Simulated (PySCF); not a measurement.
Precursor series Zn CH3-OCH3. All species are isolated molecules in the gas phase. One relaxed conformer stands for each flexible species; it need not be the lowest.

Level of theory: TPSSh-D3(BJ)/def2-TZVP // PBE-D3(BJ)/def2-SVP (PySCF). 

```json
[
 {"species": "0 of 2 CH3 replaced by OCH3 ([Zn(CH3)2])", "charge on the central atom (Mulliken) (e)": "0.36", "coordination number": "2", "mean distance from the central atom to its bonded neighbours (Å)": "1.947", "HOMO–LUMO gap (eV)": "6.42", "LUMO (eV)": "-0.09"},
 {"species": "1 of 2 CH3 replaced by OCH3 ([Zn(CH3)(OCH3)])", "charge on the central atom (Mulliken) (e)": "0.44", "coordination number": "2", "mean distance from the central atom to its bonded neighbours (Å)": "1.859", "HOMO–LUMO gap (eV)": "5.66", "LUMO (eV)": "-0.63"},
 {"species": "2 of 2 CH3 replaced by OCH3", "charge on the central atom (Mulliken) (e)": "0.56", "coordination number": "2", "mean distance from the central atom to its bonded neighbours (Å)": "1.782", "HOMO–LUMO gap (eV)": "4.94", "LUMO (eV)": "-1.52"}
]
```
